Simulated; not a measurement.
Fractional charge and spin in the 7s shell of tennessine: the spin-up occupation runs from 0 to 1 and the spin-down occupation from 0 to 1; the fullest corner is Ts, [Rn] 5f14 6d10 7p(up 2.5, down 2.5) 7s(up 1, down 1). All-electron calculation, scalar-relativistic Kohn-Sham, PBE, spin-polarised, spherical densities, finite nucleus; Fermi nuclear charge, rms radius of each element as measured or else 0.836 A^(1/3) + 0.57 fm. Program: a radial shooting solver on a logarithmic mesh with Libxc functionals. Energy (eV) minus the two flat planes that join the four corners (they meet along the diagonal where the two added fractions sum to one electron); zero is where a piecewise linear energy would lie.

down \ up       0    0.25     0.5    0.75       1
0           0.000  -0.952  -1.263  -0.941   0.000
0.25       -0.952  -1.217  -0.852   0.133  -0.869
0.5        -1.263  -0.852   0.177  -0.782  -1.149
0.75       -0.941   0.133  -0.782  -1.105  -0.853
1           0.000  -0.869  -1.149  -0.853   0.000

Corners above the fullest one (they belong to Ts+ and the next ion): (up 1, down 0) 29.061 eV, (up 0, down 1) 29.061 eV, (up 0, down 0) 68.498 eV. With half an added electron in each spin the energy lies 0.177 eV from the planes, and with half an added electron in spin up alone -1.263 eV. The planes are only a guide here: the flat-plane condition holds for ground states with one frontier orbital, while this shell lies below other occupied shells, so the corners above the fullest one are inner-hole states and not the ground states of those ions.

Timing: 15 timed runs behind this took 0.27 to 0.37 s of wall time each (median 0.29 s), on one thread (processor not recorded).
